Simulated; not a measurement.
Reaction (substitution at a C–C bond): `CC(C)Cc1ccccc1` + H–F → `FCc1ccccc1` + `CCC`

Computed with an electronic-structure code on PBE0-D4/def2-TZVP structures; ΔE is electronic, products minus reactants. CCSD(T)/CBS is the MP2 limit (def2-TZVPP, def2-QZVPP) plus CCSD(T) − MP2 in def2-TZVPP, frozen cores. This one scheme is used for every species. Functionals use def2-TZVPP. One conformer a species, not always the lowest.

(1) Is it downhill or uphill in electronic energy at CCSD(T)/CBS, and by how much? (An estimate is asked.)

(2) What do these levels give: PBE0-D4, r2SCANh-D4, CAM-B3LYP-D4, PBE, revPBE, BLYP, RPA@PBE/def2-TZVPP, CCSD(T)/def2-SVP, HF/def2-TZVPP, CCSD(T)/def2-TZVPP, HF/def2-QZVPP, SCS-MP2/def2-QZVPP? (Estimate.)

Largest T1 diagnostic among the species: 0.010.

Results:

(1) The program gave: Uphill: ΔE = +0.66 eV.

(2) Computed: PBE0-D4 0.53, r2SCANh-D4 0.48, CAM-B3LYP-D4 0.42, PBE 0.35, revPBE 0.26, BLYP 0.16, RPA@PBE/def2-TZVPP 0.55, CCSD(T)/def2-SVP 0.48, HF/def2-TZVPP 0.18, CCSD(T)/def2-TZVPP 0.62, HF/def2-QZVPP 0.19, SCS-MP2/def2-QZVPP 0.65 eV.

The D4 term adds +0.21 eV with B3LYP and +0.13 eV with PBE0; it sums over pairs of atoms, weighted by their polarisabilities, and B3LYP, whose exchange is more repulsive, gets the larger term. In def2-TZVPP, CCSD(T) changes the Hartree–Fock value by +0.43 eV (the triples alone add +0.06 eV) and MP2 changes it by +0.59 eV.

B3LYP here is the variant with VWN-RPA as its local correlation; programs differ in this.

Wall-clock times of runs on species here (2 to 15 atoms): CCSD(T)/def2-QZVPP single point, 0.75 s on 2 threads; PBE0-D4/def2-TZVP vibrational analysis (3 runs), 1.2 s to 10 min each on 2 to 4 threads. The processor was Arm Neoverse V1 (where recorded). Some hosts were shared, so the times are rough. The program was a development build.
